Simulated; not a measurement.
The numbers below are computed, except where a source is named.
Cd3+, 45 electrons, occupied as [Ar] 3d10 4s1 4p6 4d9 4f1 (not the ground configuration). Code: a radial shooting solver on a logarithmic mesh with Libxc functionals. Model: Dirac Kohn-Sham, PBEsol, spin-unpolarised, spherical densities, finite nucleus; open shells fill j = l - 1/2 first; Fermi nuclear charge, rms radius 4.6087 fm.

Normalised radial functions P(r) = r R(r) (large component), r in bohr:

r          3d5/2    4p3/2   4f5/2
0.00463   0.0003   0.0111  0.0000
0.00539   0.0005   0.0147  0.0000
0.006225  0.0007   0.0192  0.0000
0.007247  0.0011   0.0253  0.0000
0.008437  0.0017   0.0331  0.0000
0.009744  0.0025   0.0426  0.0000
0.01134   0.0039   0.0552  0.0000
0.01321   0.0059   0.0712  0.0000
0.01525   0.0088   0.0900  0.0000
0.01775   0.0133   0.1141  0.0000
0.0205    0.0196   0.1416  0.0000
0.02387   0.0292   0.1758  0.0000
0.02779   0.0434   0.2150  0.0000
0.03209   0.0625   0.2563  0.0001
0.03736   0.0909   0.3023  0.0001
0.04315   0.1283   0.3456  0.0002
0.05023   0.1822   0.3864  0.0003
0.05848   0.2548   0.4161  0.0005
0.06753   0.3445   0.4265  0.0008
0.07862   0.4648   0.4101  0.0013
0.09153   0.6134   0.3568  0.0022
0.1057    0.7796   0.2663  0.0034
0.1231    0.9773   0.1270  0.0053
0.1421    1.1763  -0.0407  0.0079
0.1654    1.3829  -0.2392  0.0119
0.1926    1.5645  -0.4320  0.0176
0.2224    1.6906  -0.5757  0.0249
0.259     1.7522  -0.6477  0.0351
0.3015    1.7234  -0.6051  0.0483
0.3482    1.6086  -0.4444  0.0639
0.4053    1.4055  -0.1578  0.0837
0.4681    1.1583   0.1891  0.1057
0.5449    0.8743   0.5734  0.1320
0.6344    0.6045   0.9045  0.1609
0.7326    0.3891   1.1106  0.1901
0.8529    0.2192   1.1806  0.2222
0.985     0.1134   1.1105  0.2536
1.147     0.0493   0.9300  0.2882
1.335     0.0183   0.6968  0.3252
1.542     0.0060   0.4775  0.3625
1.795     0.0015   0.2850  0.4034
2.089     0.0003   0.1491  0.4436
2.413     0.0001   0.0706  0.4777
2.809     0.0000   0.0272  0.5037
3.244     0.0000   0.0093  0.5137
3.777     0.0000   0.0024  0.4995
4.397     0.0000   0.0005  0.4500
5.078     0.0000   0.0001  0.3716
5.911     0.0000   0.0000  0.2711
6.882     0.0000   0.0000  0.1739
7.948     0.0000   0.0000  0.0992
9.252     0.0000   0.0000  0.0460
10.69     0.0000   0.0000  0.0183
12.44     0.0000   0.0000  0.0055

3d5/2: eigenvalue -440.34 eV, 0 radial nodes, <r> = 0.336 bohr, 90 % of the charge inside 0.531 bohr. 4p3/2: eigenvalue -111.01 eV, 2 radial nodes at r = 0.138, 0.434 bohr, <r> = 0.948 bohr, 90 % of the charge inside 1.39 bohr. 4f5/2: eigenvalue -12.170 eV, 0 radial nodes, <r> = 3.60 bohr, 90 % of the charge inside 5.62 bohr.

Timing: the run behind this needed 0.17 s of wall time on one thread (processor not recorded).
